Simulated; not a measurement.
A nudged elastic band was laid between two geometries of CH$_{3}$BFO (7 atoms, charge 0, multiplicity 2).

The calculation used UKS PBE-D4/6-31G*.

| Item | Value |
| --- | --- |
| movable images | 5 |
| climbing image | yes |
| spring | 5.0 eV/Å² |
| optimiser | quadratic models (default) |
| start path | through a guess of the saddle point |
| force threshold | 0.05 eV/Å |
| iteration limit | 60 |
| end points | relaxed |

First end point:

```xyz
7
Properties=species:S:1:pos:R:3
C -0.882 0.872 -0.067
O -0.445 -0.386 -0.359
B 0.761 -0.874 0.071
F 1.051 -2.133 -0.259
H -1.797 1.175 -0.572
H -0.222 1.559 0.469
H 1.535 -0.213 0.717
```

Last end point:

```xyz
7
Properties=species:S:1:pos:R:3
C -0.975 0.722 -0.194
O 0.348 0.610 0.117
B 1.012 -0.586 0.209
F 0.365 -1.740 -0.011
H -1.360 1.739 -0.230
H -1.568 -0.173 -0.383
H 2.177 -0.573 0.492
```

Task: Which bonds break or form, and what moves?

Result: No bond is made or broken. The dihedral C1–O2–B3–F4 goes from 178 to 0°.

Task: What energy profile does the band end with?

Result: The forces met the threshold. The highest image is number 3 of 0 to 6, 0.42 eV above the first end and 0.44 eV above the last; the last end lies 0.02 eV below the first. A vibrational analysis at the climbing image gives one clearly imaginary mode, 265i cm⁻¹: a first-order saddle point.

```csv
image,path coordinate (Å),energy (eV),dihedral C1–O2–B3–F4 (°)
0,0.00,0.00,178
1,0.61,0.04,-171
2,1.22,0.16,-150
3,1.83,0.42,-88
4,2.54,0.18,-29
5,3.25,0.03,-9
6,3.96,-0.02,0
```

Task: What is the geometry of the highest image?

Result: 
```xyz
7
Properties=species:S:1:pos:R:3
C -0.874 0.911 -0.356
O -0.422 -0.282 0.124
B 0.778 -0.912 0.259
F 1.242 -1.663 -0.743
H -1.947 1.062 -0.231
H -0.178 1.755 -0.343
H 1.402 -0.871 1.289
```

Task: What are the harmonic wavenumbers there?

Result: 265i, 141, 187, 486, 566, 888, 963, 1093, 1155, 1285, 1447, 1480, 2613, 3087, 3225 cm⁻¹.

Run time: 3.4 min on 1 thread of Arm Neoverse V1, on a shared host, peak memory 0.13 GiB.
